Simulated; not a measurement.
System: tert-butylsilane, C$_{4}$H$_{12}$Si, net charge 0, singlet state. SMILES: CC(C)(C)[SiH3]
Geometry: optimised at B3LYP-D3(BJ)/def2-TZVP.

Atomisation energy built up term by term with the program (kcal/mol; UHF references for open shells; valence terms freeze the core; atomic spin-orbit terms are left out). CBS(X,Y): correlation extrapolated as X^-3; Hartree-Fock from the larger set.

```tsv
term	basis	kcal/mol
Hartree-Fock	cc-pV(Q+d)Z	1155.23
CCSD correlation	CBS(cc-pV(T+d)Z,cc-pV(Q+d)Z)	336.38
(T)	CBS(cc-pV(T+d)Z,cc-pV(Q+d)Z)	17.21
core correlation	cc-pwCVTZ	4.54
scalar relativity (X2C)	cc-pVTZ-DK against cc-pVTZ	-1.40
sum: De		1512.0
```

(T) makes 1.1 % of the CCSD(T) atomisation energy; under 5 % is typical of single-reference molecules.
